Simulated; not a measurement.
Species: Th3+. Configuration: [Rn] 5f1 (the NIST ground configuration). All-electron calculation, non-relativistic Kohn-Sham, PBEsol, spin-polarised, spherical densities, point nucleus; open shells are filled with parallel spins first (spin-orbit coupling, left out, can overturn this in heavy ions); relativity is left out, which matters for an element this heavy. Program: a radial shooting solver on a logarithmic mesh with Libxc functionals.

Local quantities along the radius. ELF = 1/(1 + alpha^2) is the electron localisation function; alpha = (tau - tau_W)/tau_unif compares the Pauli kinetic energy density with that of the uniform gas (summed over spins); 4 pi r^2 rho is in e/bohr; -r V(r) is the screened charge that the Kohn-Sham potential of spin up presents (atomic units).

| r (bohr) | ELF | alpha | 4 pi r^2 rho | -r V(r) |
|---|---|---|---|---|
| 0.00135 | 0.999 | 0.02776 | 9.442 | 89.26 |
| 0.001815 | 0.999 | 0.03107 | 15.70 | 88.99 |
| 0.002441 | 0.999 | 0.03617 | 25.36 | 88.64 |
| 0.003281 | 0.998 | 0.04440 | 39.42 | 88.16 |
| 0.004377 | 0.997 | 0.05801 | 57.64 | 87.55 |
| 0.005884 | 0.993 | 0.08373 | 79.69 | 86.71 |
| 0.007911 | 0.982 | 0.1363 | 100.9 | 85.62 |
| 0.01064 | 0.939 | 0.2559 | 114.5 | 84.21 |
| 0.0143 | 0.772 | 0.5432 | 115.7 | 82.40 |
| 0.01923 | 0.452 | 1.101 | 109.1 | 80.10 |
| 0.02585 | 0.338 | 1.400 | 112.2 | 77.24 |
| 0.03475 | 0.530 | 0.9425 | 137.3 | 73.76 |
| 0.04672 | 0.706 | 0.6460 | 164.3 | 69.53 |
| 0.06282 | 0.597 | 0.8218 | 159.0 | 64.50 |
| 0.08446 | 0.384 | 1.266 | 141.6 | 58.68 |
| 0.1136 | 0.557 | 0.8911 | 155.7 | 52.23 |
| 0.1514 | 0.665 | 0.7095 | 151.9 | 45.43 |
| 0.2036 | 0.351 | 1.359 | 108.5 | 38.09 |
| 0.2738 | 0.525 | 0.9518 | 111.9 | 30.83 |
| 0.3681 | 0.722 | 0.6204 | 106.0 | 24.07 |
| 0.4948 | 0.364 | 1.322 | 52.64 | 18.32 |
| 0.6653 | 0.455 | 1.095 | 35.64 | 13.71 |
| 0.8945 | 0.693 | 0.6663 | 28.24 | 10.03 |
| 1.203 | 0.323 | 1.448 | 13.33 | 7.250 |
| 1.617 | 0.510 | 0.9800 | 8.204 | 5.497 |
| 2.174 | 0.780 | 0.5305 | 4.595 | 4.445 |
| 2.923 | 0.516 | 0.9678 | 1.142 | 3.750 |
| 3.929 | 0.049 | 4.383 | 0.1027 | 3.443 |
| 5.283 | 0.000 | 51.61 | 0.002660 | 3.185 |

On this mesh the ELF has minima near r = 0.026, 0.084, 0.24, 0.58, 1.4 bohr, which separate the shells, and maxima near 0.047 (0.71), 0.15 (0.67), 0.37 (0.72), 0.89 (0.69), 2.2 (0.78).

Time and hardware: the run behind this took 0.34 s of wall time on one thread of Arm Neoverse N1. The host was shared, so the time is rough.
